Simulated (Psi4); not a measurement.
The Psi4 input:
```
memory 2 GB

molecule {
1 4
S     1.75411790   -1.78962887    0.07332880
S     1.52958456   -0.06385551    1.13564303
S     1.91565693    1.61650911    0.04727578
S     0.12771566    2.07563782   -0.95606029
S    -1.36295301    1.78306853    0.41879447
S    -2.36887737    0.11051203   -0.23977795
S    -1.52527058   -1.63948521    0.44497305
S    -0.06997411   -2.09275791   -0.92417688
}

set {
  basis 3-21g
  reference uks
}

energy('pbe0')
print_variables()
```

Question: What nuclear repulsion energy does PBE0/3-21G run with Psi4 give?

Answer: 1236.8223 Eh

Question: Give the <S^2> at the level PBE0/3-21G.

Answer: 3.761

Question: What is the computed number of basis functions (PBE0/3-21G)?

Answer: 104

Question: Estimate the total energy that PBE0/3-21G returns for this input.

Answer: -3168.0481 Eh

These values belong to the state on which the SCF converged, which isn't shown to be the lowest.
